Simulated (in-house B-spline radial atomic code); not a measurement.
Ionisation energies along the 12-electron series, configuration [Ne] 3s2, as differences of self-consistent energies. NIST's values go from ground level to ground level; the uncertainty of those that are theory runs from under 0.1 % in few-electron ions to several per cent in heavy many-electron ones. Computed with a B-spline radial code for spherical atoms: non-relativistic Hartree-Fock, average of the configuration, point nuclei.

For ions that NIST doesn't list, the configuration is carried over from the isoelectronic series.

This level leaves out relativity, spin-orbit splitting included, which matters for heavy ions.

```tsv
ion	configuration after	ionisation energy (eV)	IE/(q+1)² (eV)	-ε less Coulomb ΔSCF (eV)	tabulated value (eV)	tabulated kind	computed minus tabulated (eV)
Db93+	[Ne] 3s1	14090.2	1.5946	0.18343	16900	tabulated theory	-2810
Sg94+	[Ne] 3s1	14383.8	1.5938	0.18346	17300	tabulated theory	-2916
Bh95+	[Ne] 3s1	14680.4	1.5929	0.18349	17700	tabulated theory	-3020
Hs96+	[Ne] 3s1	?	?	?	?	tabulated theory	?
Mt97+	[Ne] 3s1	?	?	?	?	tabulated theory	?
Ds98+	[Ne] 3s1	15588.5	1.5905	0.18358	19100	tabulated theory	-3511
Rg99+	[Ne] 3s1	?	?	?	-	-	-
Cn100+	[Ne] 3s1	16209.0	1.589	0.18364	-	-	-
Fl102+	[Ne] 3s1	16841.7	1.5875	0.1837	-	-	-
Mc103+	[Ne] 3s1	17162.5	1.5868	0.18373	-	-	-
Lv104+	[Ne] 3s1	17486.4	1.5861	0.18375	-	-	-
Ts105+	[Ne] 3s1	17813.2	1.5854	0.18378	-	-	-
Og106+	[Ne] 3s1	18143.1	1.5847	0.18381	-	-	-
```

Fill in the row of Hs96+.

ionisation energy (eV): 14980.1; IE/(q+1)² (eV): 1.5921; -ε less Coulomb ΔSCF (eV): 0.18352; tabulated value (eV): 18200; computed minus tabulated (eV): -3220.

Fill in the row of Mt97+.

ionisation energy (eV): 15282.8; IE/(q+1)² (eV): 1.5913; -ε less Coulomb ΔSCF (eV): 0.18356; tabulated value (eV): 18700; computed minus tabulated (eV): -3417.

Fill in the row of Rg99+.

ionisation energy (eV): 15897.3; IE/(q+1)² (eV): 1.5897; -ε less Coulomb ΔSCF (eV): 0.18361.

Time and hardware: 26 timed runs behind this took 0.02 to 0.04 s of wall time each (median 0.03 s), on one thread (processor not recorded).
